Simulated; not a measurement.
Starting geometry of a relaxation: C2H3Ge (charge +1), drawn as [C+]1=[CH][GeH2]1.

```xyz
6

Ge    -0.8975    -0.0085     0.2443
C      0.6139    -0.2360     1.1305
C      1.1217    -0.0368    -0.0507
H     -1.4647    -1.2086    -0.5562
H     -1.3554     1.4402    -0.0627
H      1.9820     0.0496    -0.7051
```
Charge +1, spin multiplicity 1.

Problem. Does this structure survive relaxation with PBE/def2-TZVP, restricted, and what comes out?

Solution. After 10 energy evaluations the energy has fallen by 37.9 kcal/mol and it rearranges. Against the intended bonding: No longer counted as bonds: Ge1–C3 (2.04 → 3.05 Å). The end point (C2v): minimum.

Final geometry:
```xyz
6

Ge    -1.2565     0.0430     0.0475
C      0.5685    -0.0197    -0.0201
C      1.7894    -0.0613    -0.0672
H     -2.0389    -1.2548    -0.1720
H     -1.9298     1.3907     0.3209
H      2.8673    -0.0980    -0.1089
```

Another start of this set ends 37.8 kcal/mol lower at this level (bonds 1 C–C, 2 C–Ge, 3 C–H; Cs). Bonds are judged by distance (1.2 times the sum of covalent radii, 1.32 for bridging hydrogen, 1.5 where pieces are held stiffly; atoms across a flat four-ring of two O, N, S or halogen bridges, and doubly bridged s-block atoms, are not joined).
